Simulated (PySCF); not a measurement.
HOMO–LUMO gap of the Kohn–Sham levels of molecules with a metal or metalloid centre, at PBE and at CAM-B3LYP.

Values in eV, from PySCF. Where two bases are given, the first is that of PBE. CAM-B3LYP is a level with its own limits.

| system | basis | PBE | CAM-B3LYP | PBE − CAM-B3LYP |
|---|---|---|---|---|
| N[SiH2]C#C[Si](O)(O)O singlet | def2-TZVP | 4.73 | 9.48 | -4.75 |
| In(F)(nPr)2 singlet | def2-SVP | 3.92 | 7.72 | -3.81 |
| Te(Me)(OMe) singlet | def2-TZVP | 2.53 | 6.82 | -4.29 |
| Sn(H)(OH)(OEt)2 singlet | def2-SVP | 4.50 | 9.67 | -5.17 |
| Si(F)(Cl)(Br)(Et) singlet | def2-TZVP | 6.56 | 11.23 | -4.66 |
| F[SiH2][SiH2][Ge]([Cl])([Cl])[Cl] singlet | def2-TZVP | 4.56 | 8.87 | -4.31 |
| Se(SeH)2 singlet | def2-TZVP | 3.11 | 7.29 | -4.18 |
| In(OH)(SeH)2 singlet | def2-TZVP | 3.35 | 7.45 | -4.10 |
| Y(F)3 singlet | def2-TZVP | 5.42 | 10.39 | -4.97 |
| Ga(Cl)2(OSiH3) singlet | def2-TZVP | 4.90 | 9.71 | -4.81 |
| C[B](C)[Ge]([Cl])([Cl])[Cl] singlet | def2-TZVP | 3.80 | 8.35 | -4.55 |
| Se(H)(OH) singlet | def2-TZVP | 3.37 | 8.06 | -4.68 |
| Si(Cl)(Me)2(Ph) singlet | def2-SVP | 4.93 | 9.14 | -4.22 |
| C[Si](C)([O][GeH3])O[Si](O)(O)O singlet | def2-SVP | 5.83 | 10.52 | -4.70 |
| B(Cl)(F)(GeH3) singlet | def2-TZVP | 4.80 | 9.51 | -4.71 |
| C[Si](O)(O)[CH2][GeH3] singlet | def2-TZVP | 6.20 | 10.55 | -4.35 |
| B(Me)2(OEt) singlet | def2-SVP | 6.19 | 11.31 | -5.11 |
| Se(SMe)(GeH3) singlet | def2-TZVP | 3.41 | 7.85 | -4.44 |
| Si(OH)2(OMe)(SeH) singlet | def2-TZVP | 5.24 | 9.55 | -4.31 |
| Si(F)(OH)2(SH) singlet | def2-TZVP | 5.86 | 10.31 | -4.45 |
| Te(Br)2 singlet | def2-TZVP | 1.65 | 5.77 | -4.12 |
| C=Cc1cccc([SiH3])c1 singlet | def2-SVP | 3.72 | 7.75 | -4.04 |
| OB(O)CB(O)O singlet | def2-TZVP | 6.86 | 11.34 | -4.48 |
| [SiH3][SiH2]Br singlet | def2-TZVP | 5.18 | 9.55 | -4.37 |

The mean difference from CAM-B3LYP is -4.48 eV (median -4.44) and the mean absolute one 4.48 eV (median 4.44); PBE lies above in 0 and below in 24 of 24 cases. It is closest for In(F)(nPr)2 singlet (-3.81), C=Cc1cccc([SiH3])c1 singlet (-4.04), In(OH)(SeH)2 singlet (-4.10) and furthest off for Sn(H)(OH)(OEt)2 singlet (-5.17), B(Me)2(OEt) singlet (-5.11), Y(F)3 singlet (-4.97).
